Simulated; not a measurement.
Trial structure: CH7FSi2 (intended: SMILES FC[SiH2][SiH3]), positions of C2 and Si3 exchanged.

```xyz
11

F     -1.6164    -1.5633     0.0354
C     -0.2984     0.7188    -0.3808
Si    -1.5457    -0.2920     0.5717
Si     1.7147    -0.2338    -0.2149
H     -1.2354    -0.3554     1.6349
H     -2.5411     0.1930     0.5051
H     -0.2422     2.0778     0.1773
H     -0.6960     0.7835    -1.7948
H      1.6564    -1.5938    -0.7709
H      2.1069    -0.2987     1.2006
H      2.6971     0.5639    -0.9635
```
Charge 0, spin multiplicity 1.

Method: B3LYP (VWN5)/def2-TZVP, restricted.

After 10 energy evaluations the energy has fallen by 9.10 eV and it settles into the isomer that the exchange had already laid out, SMILES F[SiH2]C[SiH3]; no atom migrates. Against the start: Newly counted as bonds: C2–H7 (1.47 → 1.10 Å), C2–H8 (1.47 → 1.10 Å). The end point (C1): minimum.

Final geometry:
```xyz
11

F     -1.5707    -1.7723     0.0770
C     -0.1305     0.6315    -0.3812
Si    -1.5020    -0.2299     0.5362
Si     1.5882    -0.1381    -0.2830
H     -1.2585    -0.2124     1.9960
H     -2.8221     0.3689     0.2358
H     -0.0690     1.6516     0.0179
H     -0.4112     0.7271    -1.4353
H      1.6104    -1.4540    -0.9617
H      1.9844    -0.3223     1.1346
H      2.5809     0.7499    -0.9362
```

The intended structure (SMILES FC[SiH2][SiH3]) lies 2.49 eV higher at this level. Bonds are judged by distance (1.2 times the sum of covalent radii, 1.32 for bridging hydrogen, 1.5 where pieces are held stiffly; atoms across a flat four-ring of two O, N, S or halogen bridges, and doubly bridged s-block atoms, are not joined).
